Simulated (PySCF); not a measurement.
SeCl4, SMILES Cl[Se](Cl)(Cl)Cl. Atoms are numbered in the order given.

```xyz
5

Se     0.0000     0.0000     0.3858
Cl     1.7217     0.0000    -1.0117
Cl     0.0000     2.3434     0.6259
Cl    -1.7217     0.0000    -1.0117
Cl     0.0000    -2.3434     0.6259
```
Charge 0, spin multiplicity 1.

Geometry: PBE-D3(BJ)/def2-SVP. The isomer is the one that the SMILES or the coordinates give; other isomers of the formula were not compared.

Method: HF/def2-TZVP (PySCF).

ESP charges are fitted to the potential on shells at 1.4 to 2.0 van der Waals radii. Atomic charges (e):

```json
[
 {"atom": "Se1", "Mulliken": "[?]", "meta-Löwdin": "1.17", "IAO": "1.24", "ESP fit": "0.56"},
 {"atom": "Cl2", "Mulliken": "[?]", "meta-Löwdin": "-0.12", "IAO": "-0.14", "ESP fit": "0.02"},
 {"atom": "Cl3", "Mulliken": "[?]", "meta-Löwdin": "-0.46", "IAO": "-0.49", "ESP fit": "-0.30"},
 {"atom": "Cl4", "Mulliken": "[?]", "meta-Löwdin": "-0.12", "IAO": "-0.14", "ESP fit": "0.02"},
 {"atom": "Cl5", "Mulliken": "[?]", "meta-Löwdin": "-0.46", "IAO": "-0.49", "ESP fit": "-0.30"}
]
```

Q: What belongs in the gaps? (Estimate from the structure and the level; the computed values follow.)

A: 
- Se1, Mulliken: 0.89
- Cl2, Mulliken: -0.07
- Cl3, Mulliken: -0.38
- Cl4, Mulliken: -0.07
- Cl5, Mulliken: -0.38

Computed Mayer and Wiberg (Löwdin basis) orders of the bonds:
```tsv
bond	Mayer	Wiberg
Se1–Cl2	1.07	1.51
Se1–Cl3	0.81	1.26
Se1–Cl4	1.07	1.51
Se1–Cl5	0.81	1.26
```
